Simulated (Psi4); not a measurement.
C$_{2}$ClO$_{2}$Pt (SMILES [O+]#[C-]->[Pt+]([Cl])<-[C-]#[O+]), charge +1, singlet, at a GFN2-xTB geometry (such geometries of metal compounds can be far from the true shape) (the multiplicity is a formal guess) (core potentials on Pt); Psi4 1.11 with HF/def2-SV(P).

Starting point, a job that works:

Input for Psi4:
```
memory 2 GB

molecule mol {
1 1
Pt
Cl 1 2.034413
O  1 3.025399 2 133.844702
C  3 1.120825 2 23.394646 1 -0.000000
O  1 3.025399 4 89.330361 3 179.999999
C  5 1.120825 4 27.389515 3 180.000000
}

set basis def2-sv(p)
set reference rhf

energy('scf')
print_variables()
```

It converges to -802.77289 Eh.

Edit:
```diff
 O  1 3.025399 4 89.330361 3 179.999999
-C  5 1.120825 4 27.389515 3 180.000000
+C  5 1.120825 4 0.478037 3 180.000000
 }
```

Question: What happens when this is run?

Answer: The angle in row 6 of the Z-matrix is in radians. The run ends without an error, but with the wrong result: -802.73818 Eh against -802.77289 Eh for the correct input (21.78 kcal/mol). Signs: nuclear repulsion 320.99 Eh in place of 324.64 Eh.

Edit:
```diff
-memory 2 GB
+memory 2 MB
```

Question: Predict the outcome of the edited job.

Answer: The memory is far too small. The program stops before any SCF cycle: `psi4.driver.p4util.exceptions.ValidationError: set_memory(): Requested 1.91 MiB (2.0 MB); minimum 250 MiB (263 MB). Please, sir, I want some more.`.

Edit:
```diff
 set reference rhf
+set maxiter 2
```

Question: What happens when this is run?

Answer: maxiter is too small. The run doesn't converge: `Could not converge SCF iterations in 2 iterations.`.
